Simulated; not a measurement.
Reactions of Cl$_{3}$H$_{3}$OSi$_{2}$ (`Cl[SiH2]O[SiH](Cl)Cl`).

Computed with an electronic-structure code on PBE0-D4/def2-TZVP structures; ΔE is electronic, products minus reactants. CCSD(T)/CBS is the MP2 limit (def2-TZVPP, def2-QZVPP) plus CCSD(T) − MP2 in def2-TZVPP, frozen cores. This one scheme is used for every species. Functionals use def2-TZVPP. Elements past krypton have def2 core potentials. For Ge, Sn outer-core shells are correlated without core-valence functions, which leaves a few kJ/mol of doubt a bond. Scalar relativity is left out up to krypton. One conformer a species, not always the lowest. Close contacts that the SMILES don't draw, and that count in the energies: Cl···Al 2.53 Å in `[AlH2][SiH2][SiH2]Cl`.

```json
{"reaction": "`Cl[SiH2]O[SiH](Cl)Cl` + `C#[C][SnH2][Cl]` → `[SiH3]O[SiH](Cl)Cl` + `C#[C][SnH]([Cl])[Cl]`", "CCSD(T)/CBS(def2) (kJ/mol)": "15"}
{"reaction": "`Cl[SiH2]O[SiH](Cl)Cl` + `C[SiH](S)Cl` → `C[SiH](Cl)S[SiH2]Cl` + `O[SiH](Cl)Cl`", "CCSD(T)/CBS(def2) (kJ/mol)": "47"}
{"reaction": "`Cl[SiH2]O[SiH](Cl)Cl` + `[GeH3][SnH3]` → `Cl[SiH2][SnH3]` + `Cl[SiH](Cl)[O][GeH3]`", "CCSD(T)/CBS(def2) (kJ/mol)": "?"}
{"reaction": "`Cl[SiH2]O[SiH](Cl)Cl` + H₂ → `Cl[SiH2]O[SiH2]Cl` + HCl", "CCSD(T)/CBS(def2) (kJ/mol)": "84"}
{"reaction": "`Cl[SiH2]O[SiH](Cl)Cl` + `C=CN(C)[SiH3]` → `C=CN(C)[SiH2]Cl` + `[SiH3]O[SiH](Cl)Cl`", "CCSD(T)/CBS(def2) (kJ/mol)": "-7"}
{"reaction": "`Cl[SiH2]O[SiH](Cl)Cl` + `[AlH2][SiH2][GeH3]` → `[AlH2][SiH2][SiH2]Cl` + `Cl[SiH](Cl)[O][GeH3]`", "CCSD(T)/CBS(def2) (kJ/mol)": "?"}
{"reaction": "`Cl[SiH2]O[SiH](Cl)Cl` + `OBS` → `OB(S)[SiH2]Cl` + `O[SiH](Cl)Cl`", "CCSD(T)/CBS(def2) (kJ/mol)": "138"}
{"reaction": "`Cl[SiH2]O[SiH](Cl)Cl` + `C[NH][GeH2][Cl]` → `[Cl][GeH2][NH][SiH](Cl)Cl` + `CO[SiH2]Cl`", "CCSD(T)/CBS(def2) (kJ/mol)": "66"}
```

**Question.** Fill in the missing values. (Best estimate.)

**Answer.** The program gave: `Cl[SiH2]O[SiH](Cl)Cl` + `[GeH3][SnH3]` → `Cl[SiH2][SnH3]` + `Cl[SiH](Cl)[O][GeH3]`: +99.4 kJ/mol; `Cl[SiH2]O[SiH](Cl)Cl` + `[AlH2][SiH2][GeH3]` → `[AlH2][SiH2][SiH2]Cl` + `Cl[SiH](Cl)[O][GeH3]`: +69.1 kJ/mol.

Largest T1 diagnostic: 0.013, for `OBS`.

Wall times of runs on species here (2 to 14 atoms): PBE0-D4/def2-TZVPP single point (22 runs), 0.05 to 9 s each on 2 to 4 threads, plus one NVIDIA H100 GPU for 3 of the runs; PBE0-D4/def2-TZVP vibrational analysis (16 runs), 0.15 s to 3.8 min each on 2 to 4 threads, plus one NVIDIA H100 GPU for one of the runs. They ran on various AMD EPYC, Arm Neoverse and Intel Xeon processors (where recorded). Some hosts and some GPUs were shared with other jobs. The program was a development build.
